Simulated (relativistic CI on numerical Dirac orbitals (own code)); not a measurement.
# Mc51+: sensitivity of the levels to the model

Base calculation: Dirac-Coulomb-Breit CI, separate exchange-only KLI orbitals for each configuration, a model potential for QED, unscaled Slater integrals.

Configuration list (outside the closed core [Kr] 4d10): 4f¹⁴5s²5p², 4f¹⁴5s²5p5d, 4f¹⁴5s5p³, 4f¹⁴5s²5d², 4f¹⁴5p⁴, 4f¹⁴5s²5p5f, 4f¹⁴5s5p²5d, 4f¹⁴5s²5p5g, 4f¹⁴5s²5f², 4f¹⁴5s5p²5f, 4f¹⁴5p²5d², 4f¹²5s²5p⁴, 4f¹⁴5s²5d5f, 4f¹⁴5s5p²5g, 4f¹⁴5s²5p6s, 4f¹⁴5s²5g², 4f¹³5s²5p³, 4f¹⁴5s5p5d², 4f¹⁴5p³5d, 4f¹⁴5s²5d6s, 4f¹³5s5p⁴, 4f¹⁴5p²5f², 4f¹⁴5s²5d5g, 4f¹⁴5s²5p6p, 4f¹⁴5s5p5d5f, 4f¹⁴5p³5f, 4f¹⁴5s²5f6s, 4f¹⁴5p²5g², 4f¹⁴5s5p5d6s, 4f¹⁴5s²5f5g, 4f¹³5s²5p5d², 4f¹⁴5p³6s, 4f¹⁴5s²5p6d, 4f¹³5s5p³5d, 4f¹⁴5s5p²6s, 4f¹³5s²5p²5d. Levels of other configurations are missing.

Variants: (1) one mean potential for all configurations. Shifts of the energy above 4f¹⁴5s²5p² ³P0, in eV, for the lowest level and the first level of each name with at least 55 % of one term (blank where a level changes its place among those of its configuration and J or its character, or is not in the variant):

```
           Level     Base    Δ(1)
  4f¹⁴5s²5p² ³P0    0.000   0.000
  4f¹⁴5s²5p² ³P1  321.408  -0.036
  4f¹⁴5s²5p² ¹D2  325.011  -0.036
4f¹⁴5s²5p5d ³F°2  501.504  -0.232
  4f¹⁴5s²5p² ³P2  649.491  -0.073
  4f¹⁴5s²5p² ¹S0  658.096  -0.074
  4f¹⁴5s5p³ ³D°3  765.798  -0.149
  4f¹⁴5s5p³ ³P°0  770.422  -0.153
  4f¹⁴5s5p³ ¹D°2  779.122  -0.156
 4f¹⁴5s²5p5f ³G3  780.724  -0.392
4f¹⁴5s²5p5d ³P°0  838.088  -0.229
4f¹⁴5s²5p5d ³P°1  838.597  -0.229
  4f¹³5s²5p³ ³D1  869.123  +0.149
4f¹⁴5s²5p5d ³F°4  880.498  -0.231
4f¹⁴5s²5p5d ³D°3  897.593  -0.232
     4f¹⁴5p⁴ ³P2  898.528  -0.314
4f¹⁴5s²5p5d ¹P°1  900.277  -0.230
     4f¹⁴5p⁴ ¹S0  906.375  -0.315
4f¹⁴5s²5p6s ³P°0  924.113  -0.604
4f¹⁴5s²5p6s ³P°1  925.151  -0.598
 4f¹⁴5s5p²5d ⁵D0  933.526  -0.356
```

At this charge energies of transitions that change n are usually good to better than 1 %, and those within a shell (Δn = 0) to a few per cent.

Ionisation energy from the two ground configurations alone: base 2572.69 eV.

LS names give the leading component of a level, which can be under half, so a name can repeat, a term be missing and a line seem to break the LS rules.

Timing: of two timed runs behind this, the shorter took 1.9 s of wall time and the longer 3.3 s, on one thread (processor not recorded).
